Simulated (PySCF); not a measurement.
# The third ionisation energy along the noble gases

All values are computed (PySCF 2.14, energy differences of UHF-based or UKS calculations, no spin-orbit coupling). Values in eV. The last column holds reference values (NIST; (s) semi-empirical, (t) theoretical, else measured). Unmarked ones compare directly (S terms, centres of terms, or small fine structure); those marked * lie between the lowest fine-structure levels and include a spin-orbit shift.

```csv
element,configurations,PBE,PBE0,r2SCAN,MP2 (valence),SCS-MP2 (valence and next inner shell),CCSD (valence),reference
"Ne (aug-cc-pCVTZ-DK, spin-free X2C)",[He] 2s2 2p4 → [He] 2s2 2p3,63.862,63.712,63.601,63.023,63.154,63.055,63.423 *
"Ar (aug-cc-pCVTZ-DK, spin-free X2C)",[Ne] 3s2 3p4 → [Ne] 3s2 3p3,40.729,40.727,40.693,40.211,40.330,40.323,40.735 ± 0.012 (s) *
"Xe (aug-cc-pwCVTZ-DK3, spin-free X2C)",[Kr] 4d10 5s2 5p4 → [Kr] 4d10 5s2 5p3,30.504,30.524,30.512,30.046,30.281,30.185,31.05 ± 0.04 (s) *
"Rn (aug-cc-pwCVTZ-DK3, spin-free X2C)",[Xe] 4f14 5d10 6s2 6p4 → [Xe] 4f14 5d10 6s2 6p3,28.687,28.695,28.612,28.203,28.473,28.337,29.4 ± 1 (s) *
```

For Rn a determinant mixes LS terms or the coupling is close to jj, so these rows are model values.

"Valence" correlates the outer s and p shells and, in groups 3 to 12 and the f block, the outer d or f shell, open or full, or the next shell where the ion has no valence electron left; the wider scheme adds the next inner shell.
